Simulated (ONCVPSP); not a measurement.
## Logarithmic derivatives: Ac, ONCV

| Item | Value |
| --- | --- |
| Element | actinium (Ac) |
| Generator | ONCVPSP 4.0.1 |
| Type | optimised norm-conserving Vanderbilt (ONCV) |
| Functional | PBEsol |
| Relativity | fully relativistic |
| Frozen core | [Xe] 4f14 5d10 |
| Valence charge | 11 |
| Reference configuration | 6s2 6p6 6d1 7s1.5 7p0.5 |
| Partial waves | 6s+7s: rc 2.45 bohr, ncon 4, nbas 8, qcut 4 1/bohr, 2 projectors; 6p+7p: rc 2.95 bohr, ncon 3, nbas 7, qcut 3.7 1/bohr, 3 projectors, debl 2.6 Ha; 6d: rc 3.35 bohr, ncon 3, nbas 8, qcut 2.7 1/bohr, 1 projector; f scattering state at 0.13 Ha: rc 3.25 bohr, ncon 5, nbas 8, qcut 3 1/bohr, 2 projectors, debl 0.6 Ha |
| Local potential | polynomial inside 1.85 bohr (lpopt 3, dvloc0 0 Ha) |
| Core correction | Teter function, fcfact 2.25, rcfact 1.35 |

Open shells are filled in proportion to 2j + 1.

In the f channel the program set the typed energies aside and used -0.012, 0.588 Ha (j = l + 1/2; the other j can differ).

The phase is arctan(r·R′/R) of the radial function R(r), unwrapped; energies in Ha, scanned from -3 to 5 Ha. A pole is an energy at which the radial function vanishes at the test radius. The pseudo phase is shifted by a multiple of π to meet the all-electron one at the reference energy, and phase errors are pseudo minus all-electron; the curves can meet again beyond the range given. Levels narrower than the energy grid can be missing from the lists of poles.

| channel | radius (bohr) | reference energy (Ha) | poles, all-electron | poles, pseudo | unbroken range about the reference energy with phases within 0.05 rad | phase error 1 Ha above the reference energy (rad) |
| --- | --- | --- | --- | --- | --- | --- |
| s | 2.48 | -0.16 | -1.26, 3.32 | -1.26, 2.38, 3.79 | below 2.2 | -0.013 |
| p3/2 | 2.99 | -0.05 | -0.48, 2.58 | -0.48, 2.58 | below 4.1 | -0.000 |
| p1/2 | 2.99 | -0.07 | -0.82, 2.11 | -0.82, 2.11 | below 3.7 | -0.000 |
| d5/2 | 3.41 | -0.10 | 0.30, 2.64 | 0.30, 2.00, 4.03 | -2.8 to 0.8 | -0.088 |
| d3/2 | 3.41 | -0.11 | 0.25, 2.55 | 0.25, 2.14, 4.03 | below 1.0 | -0.017 |
| f7/2 | 3.29 | -0.01 | 0.08, 1.73, 4.54 | 0.08, 1.55, 4.17 | below 1.6 | -0.014 |
| f5/2 | 3.29 | -0.01 | 0.06, 1.71, 4.51 | 0.06, 1.54, 4.17 | below 1.6 | -0.013 |

Note: no bound ghost flagged; GHOST(+) flagged for s at 69.5 eV, p3/2 at 141.9 eV.

Phases in the f5/2 channel:

```
E (Ha)  all-electron  pseudo
 -2.98         1.432   1.432
 -2.76         1.426   1.426
 -2.54         1.420   1.419
 -2.32         1.412   1.411
 -2.10         1.403   1.402
 -1.88         1.393   1.392
 -1.66         1.380   1.379
 -1.44         1.364   1.363
 -1.22         1.344   1.343
 -1.00         1.317   1.316
 -0.78         1.279   1.276
 -0.56         1.214   1.211
 -0.34         1.070   1.066
 -0.12         0.094   0.088
  0.10        -1.677  -1.678
  0.32        -2.033  -2.035
  0.54        -2.737  -2.737
  0.76        -3.954  -3.960
  0.98        -4.386  -4.399
  1.20        -4.547  -4.567
  1.42        -4.635  -4.667
  1.64        -4.696  -4.751
  1.86        -4.750  -4.858
  2.08        -4.806  -5.100
  2.30        -4.884  -6.415
  2.52        -5.032  -7.447
  2.74        -5.539  -7.638
  2.96        -7.071  -7.715
  3.18        -7.534  -7.760
  3.40        -7.670  -7.790
  3.62        -7.736  -7.812
  3.84        -7.777  -7.831
  4.06        -7.807  -7.847
  4.28        -7.832  -7.861
  4.50        -7.853  -7.875
  4.72        -7.874  -7.888
  4.94        -7.896  -7.902
```

The ONCVPSP run behind this took 10 s (wall time) on one thread (processor not recorded).
